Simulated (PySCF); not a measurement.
H3NSe. Atoms are numbered in the order given.

```xyz
5

Se     0.0431     0.3880     0.0000
H     -1.4201     0.6308     0.0000
N      0.0935    -1.4523     0.0000
H     -0.3495    -1.8282    -0.8271
H     -0.3495    -1.8282     0.8271
```
Charge 0, spin multiplicity 1.

Geometry optimised at PBE0-D3(BJ)/def2-TZVP.

All values below come from PySCF with r2SCAN/def2-TZVPD.

Mulliken values depend strongly on the basis, most of all with diffuse functions as here. ESP charges are fitted to the potential on shells at 1.4 to 2.0 van der Waals radii. Atomic charges (e):

| atom | IAO | ESP fit | meta-Löwdin | Mulliken |
|---|---|---|---|---|
| Se1 | 0.15 | -0.07 | 0.11 | -0.16 |
| H2 | 0.02 | 0.08 | 0.03 | 0.13 |
| N3 | -0.72 | -0.61 | -0.61 | -0.47 |
| H4 | 0.27 | 0.30 | 0.23 | 0.25 |
| H5 | 0.27 | 0.30 | 0.23 | 0.25 |
